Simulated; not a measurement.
Consider the substitution at a C–C bond: `C#CC(=N)Cl` + `BO` → `BOC(=N)Cl` + acetylene.

Gas-phase electronic energies from the program, PBE0-D4/def2-TZVP geometries. CCSD(T)/CBS is the MP2 limit (def2-TZVPP, def2-QZVPP) plus CCSD(T) − MP2 in def2-TZVPP, frozen cores. This one scheme is used for every species. Functionals use def2-TZVPP. B3LYP here is the variant with VWN-RPA as its local correlation; programs differ in this. HSE06 is defined as in plane-wave codes. One conformer a species, not always the lowest.

```json
{"level": "LDA (SPW92)", "ΔE (kJ/mol)": "47.7", "difference from CCSD(T)/CBS": "3.9"}
{"level": "PBE0-D4", "ΔE (kJ/mol)": "47.0", "difference from CCSD(T)/CBS": "3.2"}
{"level": "B3LYP-D4", "ΔE (kJ/mol)": "47.0", "difference from CCSD(T)/CBS": "3.2"}
{"level": "r2SCAN0-D4", "ΔE (kJ/mol)": "43.2", "difference from CCSD(T)/CBS": "-0.6"}
{"level": "HSE06-D4", "ΔE (kJ/mol)": "47.7", "difference from CCSD(T)/CBS": "3.9"}
{"level": "ωB97X-V", "ΔE (kJ/mol)": "35.0", "difference from CCSD(T)/CBS": "-8.8"}
{"level": "B2PLYP", "ΔE (kJ/mol)": "47.2", "difference from CCSD(T)/CBS": "3.4"}
{"level": "PBE", "ΔE (kJ/mol)": "54.3", "difference from CCSD(T)/CBS": "10.5"}
{"level": "r2SCAN", "ΔE (kJ/mol)": "48.4", "difference from CCSD(T)/CBS": "4.6"}
{"level": "B3LYP", "ΔE (kJ/mol)": "47.8", "difference from CCSD(T)/CBS": "4.0"}
{"level": "CAM-B3LYP", "ΔE (kJ/mol)": "38.9", "difference from CCSD(T)/CBS": "-4.9"}
{"level": "MP2/def2-SVP", "ΔE (kJ/mol)": "53.0", "difference from CCSD(T)/CBS": "9.2"}
{"level": "CCSD/def2-SVP", "ΔE (kJ/mol)": "44.8", "difference from CCSD(T)/CBS": "1.0"}
{"level": "CCSD(T)/def2-SVP", "ΔE (kJ/mol)": "46.9", "difference from CCSD(T)/CBS": "3.1"}
{"level": "MP2/CBS(def2)", "ΔE (kJ/mol)": "51.6", "difference from CCSD(T)/CBS": "7.8"}
{"level": "CCSD/CBS(def2)", "ΔE (kJ/mol)": "41.1", "difference from CCSD(T)/CBS": "-2.7"}
{"level": "CCSD(T)/CBS", "ΔE (kJ/mol)": "43.8", "difference from CCSD(T)/CBS": "0"}
```

Largest T1 diagnostic among the species: 0.014.

In def2-TZVPP, CCSD(T) changes the Hartree–Fock value by +14.7 kJ/mol (the triples alone add +2.7 kJ/mol) and MP2 changes it by +22.5 kJ/mol. From PBE to PBE0 (25 % exact exchange), in def2-TZVPP and without D4, ΔE moves by −6.8 kJ/mol. At CCSD(T), def2-SVP lies +3.1 kJ/mol from the extrapolated value and def2-TZVPP −1.0 kJ/mol.

CCSD(T)/CBS has its own doubt, a few kJ/mol and more with outer-core shells, so smaller differences from it don't rank the levels.

Wall-clock times of runs on species here (4 to 8 atoms): HSE06-D4/def2-TZVPP single point, 0.86 s; CCSD(T)/def2-SVP single point (4 runs), 0.25 to 7.5 s each; r2SCAN0-D4/def2-TZVPP single point (4 runs), 0.6 to 11 s each; PBE0-D4/def2-TZVP relaxation (4 runs), 2.4 to 73 s each; MP2/def2-QZVPP single point (2 runs), 17 to 36 s each; PBE0-D4/def2-TZVP vibrational analysis (4 runs), 6 s to 3.9 min each. They ran on 2 threads of Arm Neoverse N1 or Arm Neoverse V2 (where recorded). Some hosts were shared, and the program was a development build.
